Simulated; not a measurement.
InH2(NCS) (CH2InNS). Charge 0, multiplicity 3. Geometry r2SCAN-D4/def2-SVP, that of the neutral singlet; atoms count from 1.

```xyz
6

In    1.063    1.021    0.273
H     2.236    0.989   -0.963
H     0.751    1.862    1.721
N    -0.424   -0.371   -0.095
C    -1.259   -1.202   -0.321
S    -2.368   -2.299   -0.616
```

In the def2 sets In takes a core potential; there is no spin–orbit coupling. At PBE0-D4/def2-TZVP a singlet of charge 0 lies 3.63 eV below the triplet at the same geometry.

**Question.** Estimate the Mulliken populations from the PBE0/def2-TZVP orbitals of the program.

**Answer.** 
| atom | charge (e) | spin (α − β) |
| --- | --- | --- |
| In1 | 0.09 | 0.75 |
| H2 | -0.06 | -0.01 |
| H3 | -0.06 | -0.01 |
| N4 | -0.13 | 0.40 |
| C5 | 0.10 | 0.07 |
| S6 | 0.05 | 0.81 |
Mulliken values and Mayer orders depend strongly on the basis.

**Question.** Where does the spin sit?

**Answer.** Summed by element: In 0.75, H -0.02, N 0.40, C 0.07, S 0.81, of 2 unpaired in all. Largest on single atoms: S6 0.81, In1 0.75, N4 0.40.

**Question.** And the Mayer bond orders between bonded heavy atoms (over 0.3)?

**Answer.** In1–N4 0.79 (2.07 Å); N4–C5 2.05 (1.20 Å); C5–S6 1.63 (1.59 Å).
